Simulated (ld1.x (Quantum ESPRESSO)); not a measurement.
Scattering properties, PAW potential for Ra (Z = 88)

Ra, PAW, made with ld1.x (Quantum ESPRESSO) 7.5 (PBE, scalar-relativistic). Core [Xe] 4f14 5d10, reference 6s2 6p6 6d0 7s1 7p0 (charge +1). Waves: 6s (bound): rcut 2.40, rcutus 3.15 bohr; 7s (bound): rcut 2.40, rcutus 3.15 bohr; 6p (bound): rcut 3.10, rcutus 3.90 bohr; 7p (bound, empty): rcut 3.10, rcutus 3.90 bohr; 6d (bound, empty): rcut 2.35, rcutus 2.90 bohr; 6d channel at 0.2 Ry: rcut 2.35, rcutus 2.90 bohr. Local part: all-electron potential smoothed inside 2.75 bohr (lloc = -1). Core correction: Bessel-smoothed model core inside 2.25 bohr. Augmentation charge: GAUSS, radius 1.65 bohr.

The phase is arctan(r·u′/u) with u = r·R(r), unwrapped; energies in Ry, scanned from -5 to 5 Ry. A pole is an energy at which the radial function vanishes at the test radius. The pseudo phase is shifted by a multiple of π to meet the all-electron one at the reference energy, and phase errors are pseudo minus all-electron; the curves can meet again beyond the range given. Levels narrower than the energy grid can be missing from the lists of poles. n/a: not evaluated, since a narrow level or a reset projector energy made the automatic matching unsafe.

Question: For each channel, where are the poles, and over which energies does the pseudopotential scatter like the atom?

Answer:

```json
{"channel": "s", "radius (bohr)": "4.23", "reference energy (Ry)": "-0.57", "poles, all-electron": "0.30, 4.05", "poles, pseudo": "0.30, 4.25", "unbroken range about the reference energy with phases within 0.05 rad": "n/a", "phase error 1 Ry above the reference energy (rad)": "n/a"}
{"channel": "p", "radius (bohr)": "4.23", "reference energy (Ry)": "-0.34", "poles, all-electron": "-1.59, 1.20", "poles, pseudo": "-1.84, -1.59, 0.99", "unbroken range about the reference energy with phases within 0.05 rad": "-1.6 to 0.0", "phase error 1 Ry above the reference energy (rad)": "-0.038"}
{"channel": "d", "radius (bohr)": "4.23", "reference energy (Ry)": "-0.45", "poles, all-electron": "-0.09, 2.70", "poles, pseudo": "-0.09, 2.66", "unbroken range about the reference energy with phases within 0.05 rad": "below 3.8", "phase error 1 Ry above the reference energy (rad)": "-0.000"}
```

The ghost test of this file was not conclusive. Its overlap operator is not positive definite in a basis up to 400 Ry (lowest eigenvalue p -0.30), so the file is unfit for use: the generalised eigenproblem breaks down once the basis is large enough, and its test numbers describe a broken file.

Phases in the p channel:

```
E (Ry)  all-electron  pseudo
 -5.00         1.456   4.599
 -4.48         1.448   4.592
 -3.96         1.438   4.583
 -3.44         1.426   4.572
 -2.92         1.408   4.558
 -2.40         1.380   4.539
 -1.88         1.294   1.578
 -1.36        -1.758  -1.778
 -0.84        -1.899  -1.908
 -0.32        -2.346  -2.346
  0.20        -4.228  -4.280
  0.72        -4.606  -4.644
  1.24        -4.720  -4.760
  1.76        -4.799  -4.851
  2.28        -4.909  -4.993
  2.80        -5.313  -5.502
  3.32        -7.367  -7.201
  3.84        -7.694  -7.599
  4.36        -7.782  -7.712
  4.88        -7.829  -7.767
```

Cost: the calculation behind this took 3.6 s of wall time on one thread (processor not recorded).
